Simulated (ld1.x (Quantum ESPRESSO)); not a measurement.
# oxygen (O): ultrasoft pseudisation with LDA (PZ), scalar-relativistic reference atom.

ld1.x (Quantum ESPRESSO) 7.5 input, shortened:

```
&input
   title='O', zed=8., rel=1, dft='PZ', iswitch=3,
   config='[He] 2s1 2p5'
 /
 &inputp
   pseudotype=3, tm=.true., lloc=-1, rcloc=1.15,
   nlcc=.false.,
   which_augfun='PSQ', rmatch_augfun_nc=.true.
 /
4
2S  1  0   1.00   0.00  0.75  0.90  0.0
2S  1  0   0.00  -0.30  0.75  0.90  0.0
2P  2  1   5.00   0.00  1.60  1.80  0.0
2P  2  1   0.00   3.80  1.60  1.80  0.0
 &test
   configts(1)='2s1 2p5'
 /
```

All-electron outer shells of the reference configuration (LDA (PZ), scalar-relativistic, ld1.x):

| shell | level (eV) | outermost node (bohr) | outermost maximum (bohr) |
| --- | --- | --- | --- |
| 1s | -511.50 | – | 0.13 |
| 2s | -24.21 | 0.28 | 0.88 |
| 2p | -9.60 | – | 0.82 |

**Question.** Does the generator finish with these settings?

**Answer.** Yes, a potential is produced and its reference levels are reproduced.

**Question.** Estimate the cutoffs (Ry, on a coarse ladder) from which the occupation-weighted sum of valence levels, in a spherical-Bessel basis at the reference potential, stays within 10 and 1 mRy of its value at 400 Ry.

**Answer.** 21 Ry and 40 Ry.

**Question.** What does a ghost test show?

**Answer.** No extra level below or beside the all-electron valence levels (s, p, d, f tested).

**Question.** Is the overlap operator S = 1 + Σ q|β⟩⟨β| positive definite (Bessel basis up to 400 Ry)?

**Answer.** Yes: its lowest eigenvalue is 0.54 (s channel).

**Question.** Tests: 2s2 2p4; 2s2 2p3; 2s2 2p2; 2s2 2p0; 2s1 2p4; 2s0 2p6; 2s2 2p4.3. Which has the largest error in its energy relative to the reference configuration, and how large is it?

**Answer.** 2s2 2p0, with +1894 meV (all-electron minus pseudo) on +166.63 eV.

The calculation behind this took 0.83 s of wall time on one thread (processor not recorded).
